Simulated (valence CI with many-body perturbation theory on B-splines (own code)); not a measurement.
Sg⁶⁷⁺: key properties

Calculated by valence CI with perturbative core correlation (CI+MBPT): three valence electrons over a frozen Dirac-Fock core [Kr], a basis of 7 s, 7 p, 8 d, 6 f, 4 g, 1 h functions for each j, with the one-electron correlation potential Σ1, the two-electron term Σ2, the three-electron term Σ3, Breit, model QED; selected CI, second order for the rest, scaled by the run's own slope (own B-spline code, finite nucleus).

No measured spectrum was set against this ion. As an estimate, large intervals hold to a few tenths of a per cent, small ones and those within an open d or f shell to about a per cent. The list stops below the first excitations out of the core. Only levels of the ground parity were solved; by the run's estimate the other parity begins above the list, which can be wrong where configurations are misplaced.

Levels are named by their leading jj configuration (3d3/2^4 stands for four electrons in 3d with j = 3/2), which in mixed levels can hold well under half, so a name can repeat and another be missing.

Rates and lifetimes use the calculated energies. Strong lines usually hold to 10 to 20 %, long lifetimes can be off by a factor of two.

(1) What is the ground level?

(2) How well does LS coupling describe the low levels?

(3) What is the ionisation energy?

## Answers

(1) (4d3/2^3) J=3/2, composition 43 % 4d3 2D + 38 % 4d3 4F + 13 % 4d3 2P, g = 0.762.

(2) Among the lowest 7 levels the leading LS term, summed over configurations, holds 53 % on average. For single configurations the figures are 53 % in LS and 100 % in jj coupling. Terms mix most in the J = 3/2 level at 119.22 eV, where the leading one holds 38 %.

(3) 4844.7 eV; NIST lists 4840 ± 40 eV (theoretical).

The run behind this needed 37 s (wall time) on one thread of Arm Neoverse V1. The host was shared with other jobs, which can slow a run.
